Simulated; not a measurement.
Results of a calculation; reference values are marked as such.
Task: Coulomb parameter of the 5f shell of the thorium ion Th+ in the model configuration [Rn] 5f1 6d1 7s1, as a second difference U = [E(n + 0.5) + E(n - 0.5) - 2 E(n)] / (0.5)^2 with all orbitals relaxed. "Bare": the charge of the atom changes with n. "Screened": the 7s shell takes up the change at fixed total charge, which measures U(5f,5f) + U(7s,7s) - 2 U(5f,7s). Code: a radial shooting solver on a logarithmic mesh with Libxc functionals. Model: scalar-relativistic Kohn-Sham, PBE, spin-unpolarised, spherical densities, finite nucleus; Fermi nuclear charge, rms radius 5.7848 fm. Estimate both.

Result: U(bare) = 9.907 eV, U(screened by 7s) = 2.569 eV, against the Slater integral F0(5f,5f) = 14.717 eV with frozen orbitals.

Time and hardware: 5 timed runs behind this took 0.23 to 0.26 s of wall time each (median 0.24 s), on one thread (processor not recorded).
